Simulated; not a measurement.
Results of a calculation; reference values are marked as such.
Spin polarisation of the 5f11 shell in Es. Start: [Rn] 5f(up 5.5, down 5.5) 7s2; electrons of 5f are moved from spin down to spin up, other shells keep equal spins. Level of theory: non-relativistic Kohn-Sham, PBE, spin-polarised, spherical densities, point nucleus (a radial shooting solver on a logarithmic mesh with Libxc functionals).

\begin{tabular}{lrrrr}
moment (Bohr magnetons) & E - E(0) (eV) & e(5f up) (eV) & e(5f down) (eV) & 7s down minus up (eV) \\ \hline
0 & 0.000 & -13.102 & -13.102 & 0.000 \\
0.75 & -0.086 & -13.326 & -12.870 & 0.016 \\
1.5 & -0.342 & -13.541 & -12.629 & 0.033 \\
2.25 & -0.770 & -13.748 & -12.379 & 0.049 \\
3 & -1.369 & -13.947 & -12.120 & 0.065 \\
\end{tabular}

At moment 3 the spin-polarisation energy is -1.369 eV and the 5f exchange splitting 1.827 eV, that is 0.609 eV per Bohr magneton; E = -I m^2/4 would give I = 0.609 eV.

Timing: 5 timed runs behind this took 0.22 to 0.24 s of wall time each (median 0.23 s), on one thread (processor not recorded).
